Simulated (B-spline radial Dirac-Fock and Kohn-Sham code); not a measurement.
Photoionisation of bohrium ions at Ga Kα (9251.7 eV)

Method: a relativistic central-field model (Hartree-Slater potential of the initial state, Latter tail, multipole expansion of the photon field, Dirac-Fock thresholds). Computed with a B-spline atomic structure program. Cross sections in kb; a dash marks an empty subshell or a threshold above the photon energy.

```
 ion      configuration  total  3d3/2  4p1/2  4p3/2  4d3/2  4f5/2
  Bh  [Rn] 5f14 6d5 7s2  145.4   29.4   3.04   7.05   6.25   2.04
 Bh⁺  [Rn] 5f14 6d4 7s2  145.4   29.4   3.04   7.05   6.25   2.04
Bh⁷⁺          [Rn] 5f14  145.3   29.4   3.04   7.05   6.25   2.04
```
